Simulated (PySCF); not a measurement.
# C4H12Al2F2: core ionisation energies

Species: (Me2Al-mu-F)2, C4H12Al2F2.
Z-matrix (Å and degrees, PBE0-D3(BJ)/def2-SVP geometry), rows numbered from 1:
```
Al
C   1  1.9435
C   1  1.9440  2  128.94
F   1  1.8527  2  109.55  3   137.11
Al  4  1.8520  1  100.12  2   107.39
C   5  1.9440  4  109.24  1  -107.53
C   5  1.9437  4  109.48  1   106.39
F   1  1.8526  2  109.27  3  -137.09
H   2  1.1022  1  111.84  3  -173.56
H   2  1.1027  1  111.77  3   -53.04
H   2  1.1031  1  111.42  3    66.34
H   3  1.1022  1  111.74  2   178.50
H   3  1.1029  1  111.73  2   -61.23
H   3  1.1028  1  111.63  2    58.23
H   6  1.1023  5  111.72  4    49.66
H   6  1.1030  5  111.54  4   -70.45
H   6  1.1027  5  111.79  4   170.06
H   7  1.1021  5  111.88  4   -35.56
H   7  1.1031  5  111.36  4  -155.65
H   7  1.1027  5  111.82  4    85.02
```

Method used: delta-SCF UKS SCAN, pcX-2 on the ionised atom, pcseg-1 elsewhere, spin-free X2C (PySCF 2.14.0). Binding energies are ΔSCF values: E(core-ionised, relaxed orbitals) − E(ground state) at a fixed geometry, referred to the vacuum level.

Problem. What binding energy does each computed site have?

Solution. 
```
    atom(s)    bonded to  level  binding energy (eV)  count
C2/C3/C6/C7   3 H and Al   C 1s               289.69      4
      F4/F8         2 Al   F 1s               692.73      2
    Al1/Al5  2 F and 2 C  Al 1s              1567.17      2
```

Problem. Which photon wavelength matches the F 1s of F4/F8 threshold?

Solution. λ = hc/E = 12398.42 eV Å / 692.73 eV = 17.898 Å.

One atom of each set of topologically equivalent atoms was ionised and stands for the set; in this conformer not all members are related by symmetry, and their own values weren't computed. Geometry: PBE0-D3(BJ)/def2-SVP, one conformer, isolated molecule.

Time: 31 s wall, 81 s CPU; peak memory 0.97 GiB. Hardware: 2 threads of an Intel Xeon 6975P-C, shared host.
